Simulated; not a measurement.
The gradient vanishes at this geometry of [BeH2F]−.

```xyz
4

Be     0.0137     0.0237     0.0000
H      1.4527    -0.0111     0.0000
H     -0.7360     1.2525     0.0000
F     -0.7304    -1.2651     0.0000
```
Charge -1, spin multiplicity 1.

Q: Is this stationary point a minimum or a saddle point for PBE/def2-TZVPD, restricted? Give the evidence from the Hessian.

A: Minimum. Modes (cm⁻¹): 657, 748, 765, 943, 1610, 1626.
